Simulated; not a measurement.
Species: Es. Configuration: [Rn] 5f(up 6.625, down 4.375) 7s2 (fractional occupations, a model configuration).

Calculated with a radial shooting solver on a logarithmic mesh with Libxc functionals: non-relativistic Kohn-Sham, BLYP, spin-polarised, spherical densities, point nucleus; relativity is left out, which matters for an element this heavy.

Energy parts (Ry):
| part | energy |
|---|---|
| total | -61101.4746 |
| kinetic | 61091.9444 |
| electron-nucleus | -145004.0957 |
| Hartree | 23795.7702 |
| exchange-correlation | -985.0935 |

Orbitals (lengths in bohr, moments of r in powers of bohr; <r^-3> diverges for s and p1/2):
orbital,occ.,eigenvalue (Ry),<r>,<r^-3>
1s up,1,-8598.797,0.01527,-
1s down,1,-8598.797,0.01527,-
2s up,1,-1513.428,0.06371,-
2s down,1,-1513.425,0.06371,-
2p up,3,-1468.006,0.05368,35390
2p down,3,-1468.004,0.05368,35390
3s up,1,-390.2401,0.1577,-
3s down,1,-390.2082,0.1577,-
3p up,3,-367.6392,0.1493,8141
3p down,3,-367.6098,0.1493,8141
3d up,5,-325.3842,0.1289,1494
3d down,5,-325.3625,0.1289,1494
4s up,1,-101.8145,0.3322,-
4s down,1,-101.8025,0.3322,-
4p up,3,-91.10193,0.3304,2179
4p down,3,-91.08910,0.3303,2179
4d up,5,-71.04543,0.3239,371.2
4d down,5,-71.03005,0.3238,371.1
4f up,7,-43.02704,0.3056,99.65
4f down,7,-43.00269,0.3056,99.65
5s up,1,-22.05039,0.6725,-
5s down,1,-21.95085,0.6721,-
5p up,3,-17.70652,0.6967,552.2
5p down,3,-17.60407,0.6962,553.4
5d up,5,-10.00411,0.7615,79.89
5d down,5,-9.89704,0.7612,80.06
5f up,6.625,-0.98553,1.051,11.94
5f down,4.375,-0.88659,1.061,11.83
6s up,1,-2.84183,1.539,-
6s down,1,-2.78344,1.548,-
6p up,3,-1.67241,1.749,77.24
6p down,3,-1.62784,1.764,75.31
7s up,1,-0.23494,4.606,-
7s down,1,-0.23142,4.640,-

The highest occupied level is 7s down at -3.149 eV. The density falls to 0.001 e/bohr^3 at r = 5.39 bohr.

Cost: the run behind this needed 0.29 s of wall time on one thread (processor not recorded).
